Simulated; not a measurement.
Ac35+, 54 electrons, occupied as [Kr] 4d10 4f8. Method: non-relativistic Kohn-Sham, TPSS, spin-polarised, spherical densities, point nucleus; open shells are filled with parallel spins first (spin-orbit coupling, left out, can overturn this in heavy ions); meta-GGA in the generalised Kohn-Sham scheme; relativity is left out, which matters for an element this heavy; computed with a radial shooting solver on a logarithmic mesh with Libxc functionals.

Radial electron density D(r) = 4 pi r^2 rho(r):

```
   r/bohr * D(r) (the largest magnitude, 164, reaches the edge; | marks zero)
0.0006368 |*
0.0008095 |*
 0.001037 | *
 0.001319 |  *
 0.001676 |   *
 0.002131 |      *
 0.002731 |         *
 0.003472 |             *
 0.004413 |                  *
  0.00561 |                        *
  0.00719 |                              *
  0.00914 |                                   *
  0.01162 |                                      *
  0.01477 |                                     *
  0.01893 |                                   *
  0.02406 |                                   *
  0.03059 |                                        *
  0.03889 |                                                *
  0.04983 |                                                      *
  0.06335 |                                                    *
  0.08053 |                                              *
   0.1024 |                                               *
   0.1312 |                                                   *
   0.1668 |                                            *
    0.212 |                               *
   0.2695 |                              *
   0.3454 |                               *
   0.4391 |                   *
   0.5582 |      *
   0.7096 |*
   0.9093 *
    1.156 *
```

D(r) has 4 maxima, at r = 0.0127, 0.0523, 0.130, 0.319 bohr, and minima at 0.0219, 0.0879, 0.241 bohr, inside which lie 1.92, 11.49, 30.72 electrons.

Time and hardware: the run behind this took 0.18 s on one thread (processor not recorded).
